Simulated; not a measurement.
Calculated with an electronic-structure code (gas phase, PBE0-D4/def2-TZVP geometries, no zero-point term in ΔE). CCSD(T)/CBS adds triple-zeta CCSD(T) − MP2 to the extrapolated MP2 energy (def2 sets, frozen cores). DFT in def2-TZVPP. B3LYP here is the variant with VWN-RPA as its local correlation; programs differ in this. For Se outer-core shells are correlated without core-valence functions, which leaves a few kJ/mol of doubt a bond. Scalar relativity is left out up to krypton. Each species was taken in one conformer, which may not be the lowest.

`FB([SiH3])[SeH]` + `OCS[SiH3]` → `[SiH3]OCS[SiH3]` + `FB[SeH]`  (cleavage of the Si–B bond)

Q: Is it downhill or uphill in electronic energy at CCSD(T)/CBS, and by how much? (Estimate.)

A: Computed: Downhill: ΔE = -101.2 kJ/mol.

Q: What do these levels give: r2SCAN-D4, ωB97X-V, B2PLYP, PBE, r2SCAN, B3LYP, HF/def2-TZVPP, CCSD/def2-TZVPP, HF/def2-QZVPP, MP2/def2-QZVPP, HF/CBS(def2), CCSD/CBS(def2)? (Best estimate.)

A: The calculation gave: r2SCAN-D4 -93.4, ωB97X-V -100.3, B2PLYP -105.0, PBE -74.7, r2SCAN -92.4, B3LYP -99.2, HF/def2-TZVPP -125.3, CCSD/def2-TZVPP -105.7, HF/def2-QZVPP -127.2, MP2/def2-QZVPP -110.6, HF/CBS(def2) -127.5, CCSD/CBS(def2) -104.8 kJ/mol.

Largest T1 diagnostic among the species: 0.013.

From PBE to PBE0 (25 % exact exchange), in def2-TZVPP and without D4, ΔE moves by −9.4 kJ/mol. In def2-TZVPP, CCSD(T) changes the Hartree–Fock value by +23.2 kJ/mol (the triples alone add +3.6 kJ/mol) and MP2 changes it by +14.8 kJ/mol.

Wall-clock times of runs on species here (5 to 13 atoms): PBE0-D4/def2-TZVPP single point (4 runs), 1.6 to 4.3 s each; wB97X-V/def2-TZVPP single point (4 runs), 4.9 to 12 s each; PBE0-D4/def2-TZVP relaxation (4 runs), 13 to 80 s each; PBE0-D4/def2-TZVP vibrational analysis (3 runs), 41 s to 3 min each. They ran on 2 to 4 threads of Arm Neoverse V1 (where recorded). Some hosts were shared, and the program was a development build.
